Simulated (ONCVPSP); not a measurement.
**Cutoff test, hydrogen (H), ONCV**

ONCVPSP 4.0.1 input, shortened (lines: element, Z, core and valence counts, functional; n l f; lmax; l rc ep ncon nbas qcut; lloc lpopt rc5 dvloc0; l nproj debl; icmod fcfact rcfact), PBE, scalar-relativistic:

```
  H 1.00    0    1        4      upf
    1    0    1.00
    0
    0    1.35    0.00    4    8    4.40
    4    5    1.10    0.00
    0    2    4.00
    0    0.00    0.00
```

**Question.** For each optimised wave give the share of its norm inside rc, the residual kinetic energy above qcut (Ha) and the cutoffs (Ha) for errors of 10, 1, 0.1 and 0.01 mHa per electron.

**Answer.**

```csv
wave,norm inside rc,residual KE,10 mHa,1 mHa,0.1 mHa,0.01 mHa
1s,0.464,1.6e-03,6.0,11.1,78.2,97.4
s projector 2,0.096,1.1e-02,9.9,17.7,94.4,125.3
```

The occupied waves need 11 Ha and 78 Ha for 1 and 0.1 mHa.

The ONCVPSP run behind this took 0.82 s of wall time on one thread (processor not recorded).
